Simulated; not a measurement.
The numbers below are computed, except where a source is named.
Species: the curium ion Cm19+. Configuration: [Xe] 4f14 5d9. Code: a radial shooting solver on a logarithmic mesh with Libxc functionals. Model: Dirac Kohn-Sham, PBE, spin-unpolarised, spherical densities, point nucleus; open shells are shared between the two j in proportion to 2j + 1.

Normalised radial functions P(r) = r R(r) (large component), r in bohr:

```
   r/bohr * 5s1/2 (the largest magnitude, 1.49, reaches the edge; | marks zero)
 0.001046                             |  *
 0.001384                             |   *
 0.001831                             |   *
 0.002422                             |    *
 0.003205                             |    *
  0.00424                             |     *
  0.00561                             |     *
 0.007423                             |    *
 0.009822                             |  *
    0.013                             |*
   0.0172                           * |
  0.02275                       *     |
   0.0301                     *       |
  0.03983                     *       |
   0.0527                          *  |
  0.06973                             |    *
  0.09226                             |          *
   0.1221                             |         *
   0.1615                          *  |
   0.2137              *              |
   0.2828                *            |
   0.3741                             |     *
    0.495                             |                        *
    0.655                             |                          *
   0.8667                             |              *
    1.147                             |    *
    1.517                             |*
    2.007                             *
    2.656                             *
    3.514                             *
```

5s1/2: eigenvalue -746.51 eV, 4 radial nodes at r = 0.0142, 0.0593, 0.154, 0.347 bohr, <r> = 0.602 bohr, 90 % of the charge inside 0.845 bohr.

The calculation behind this took 0.15 s (wall time) on one thread (processor not recorded).
